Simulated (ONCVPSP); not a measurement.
# Pseudopotential generation for Zn (Z = 30): ONCV, LDA (Perdew-Zunger), scalar-relativistic.

zinc (Zn), optimised norm-conserving Vanderbilt (ONCV), made with ONCVPSP 4.0.1 (LDA (Perdew-Zunger), scalar-relativistic). Core [Ar] 3d10, reference 4s2. Waves: 4s: rc 1.50 bohr, ncon 4, nbas 9, qcut 5 1/bohr, 1 projector; p scattering state at 0.26 Ha: rc 1.65 bohr, ncon 4, nbas 7, qcut 4.1 1/bohr, 2 projectors, debl 3.8 Ha; d scattering state at 0.11 Ha: rc 1.55 bohr, ncon 4, nbas 8, qcut 6.6 1/bohr, 1 projector. Local part: polynomial inside 1.45 bohr (lpopt 5, dvloc0 1 Ha). Core correction: Teter function fitted to the true core (icmod 2), fcfact 0.75.

Problem. Does this generation succeed?

Solution. No. ONCVPSP 4.0.1 stopped with "optimize: ERROR ps0norm > uunorm, code will stop": the continuity conditions at rc already need more norm inside rc than the all-electron wave has, so norm conservation cannot be met. It happened in the s channel.

Run time: the ONCVPSP run behind this lasted 0.43 s of wall time on one thread (processor not recorded).
